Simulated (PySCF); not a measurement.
A homologous series of growing length: carbosilane methoxy/cyano. Isolated molecules, 0 K electronic values unless said otherwise. One relaxed conformer stands for each flexible species; it need not be the lowest. Strings in code marks are SMILES.

The HOMO from two functionals at the same geometries (B3LYP-D3(BJ)/def2-SVP), both in PySCF: PBE-D3(BJ)/def2-TZVP and B3LYP-D3(BJ)/def2-TZVP. B3LYP has the VWN-RPA correlation part, as in Gaussian. 

```tsv
species	PBE-D3(BJ)/def2-TZVP (eV)	B3LYP-D3(BJ)/def2-TZVP (eV)
n = 1 (`CO[SiH2]CC#N`)	-7.04	-8.35
n = 2 (`[SiH2](CC#N)C[SiH2]OC`)	-6.76	-8.07
n = 3 (`CO[SiH2]C[SiH2]C[SiH2]CC#N`)	-6.63	-7.93
```

Over these rows, drawn at random from the members with no instability flagged (it was tested for open shells, ions and some series alone), PBE minus B3LYP-D3(BJ): mean +1.31 eV, from +1.30 eV to +1.32 eV.
